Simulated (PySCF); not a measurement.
# AtI, PBE0: how much the basis matters

PySCF, UKS reference; singlet, unpaired electrons none; De to At + I without counterpoise correction.

| basis | relativity | functions | Re (Å) | ωe (cm⁻¹) | De (eV) | μ (D) |
| --- | --- | --- | --- | --- | --- | --- |
| cc-pVDZ-PP | scalar-relativistic core potentials | 46 | 2.784 | 189 | 1.78 | -0.71 |
| cc-pVTZ-PP | scalar-relativistic core potentials | 78 | 2.752 | 196 | 1.92 | -0.64 |
| def2-TZVPP | scalar-relativistic core potentials | 100 | 2.746 | 195 | 1.94 | -0.67 |

Q: How does each smaller set differ from the one with most functions, def2-TZVPP?

A: cc-pVDZ-PP: +3.8 pm, -3.1 % in ωe, -0.16 eV in De; cc-pVTZ-PP: +0.6 pm, +0.5 % in ωe, -0.02 eV in De. All at PBE0; the set with most functions is neither the basis-set limit nor always the best.

A positive dipole means At(−)I(+). Spin–orbit coupling is left out, which matters for elements this heavy, above all for dissociation energies.
